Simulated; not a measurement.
Cost and result up the ladder for C₆H₁₀MnO₆ (relaxed from a model of cis-Mn(H2O)2(malonaldehydate)2, whose bonding it doesn't keep) (23 atoms). Total charge 0; sextet. Geometry: r2SCAN-D4/def2-SVP.

```
atom   x (Å)   y (Å)   z (Å)
  C1  -2.200   0.116   1.550
  C2  -2.899   1.208   1.021
  C3  -2.377   2.076   0.037
  C4   1.992  -1.944  -0.999
  C5   1.658  -1.953  -2.360
  C6   0.748  -1.054  -2.949
 Mn7   0.121   0.421  -0.400
  O8   1.465  -0.336   2.468
  O9   1.447   1.642   0.783
 O10  -1.044  -0.291   1.209
 O11  -1.256   1.992  -0.530
 O12   1.540  -1.156  -0.112
 O13   0.109  -0.131  -2.373
 H14   1.780  -0.897   1.728
 H15   0.501  -0.486   2.401
 H16   1.572   1.019   1.572
 H17   1.028   2.441   1.131
 H18  -2.703  -0.452   2.362
 H19  -3.892   1.425   1.422
 H20  -3.024   2.933  -0.259
 H21   2.727  -2.705  -0.659
 H22   2.133  -2.699  -3.001
 H23   0.573  -1.168  -4.042
```

The program on 2 threads of AMD EPYC 7R13 on a shared host and a share (18 GiB) of an NVIDIA H100 80GB HBM3. Times are rough, and most runs start from the orbitals of an earlier one. PBE0-D4/def2-TZVP serves as the yardstick here, not as an exact answer. Differences are given only for rows in sets of like size (and for xTB, whose basis is part of the method), since another set adds its own error. Binding counts from free atoms at the same level (C triplet, Mn sextet, O triplet, H doublet; other spins of the atoms weren't run), without zero-point energy or a counterpoise term.

Correlated methods freeze 17 core orbitals; core or outer-core shells of Mn are correlated, in sets that lack core-valence functions. Single mean-field runs in def2-TZVP are fitted with def2-universal-jkfit. In the sextet geometry the species has come apart into loosely held pieces. No other spin state of charge 0 was run.

Run but left out: HF/STO-3G (⟨S²⟩ 9.09, where a pure state has 8.75).

Correlated methods converge slowly with the basis.

```csv
level,functions,wall time,binding energy per atom (eV),difference from PBE0-D4/def2-TZVP (eV)
PBE-D4/def2-SVP,249,6 s,4.70,–
r2SCAN-D4/def2-TZVP,477,11 s,4.48,0.03
MP2/def2-TZVP,477,11 s,4.40,-0.05
PBE0-D4/def2-SVP,249,12 s,4.53,–
PBE-D4/def2-TZVP (with forces),477,13 s,4.61,0.16
PBE0-D4/def2-TZVP,477,13 s,4.45,0.00
B97M-V/def2-TZVP,477,15 s,4.43,-0.02
```
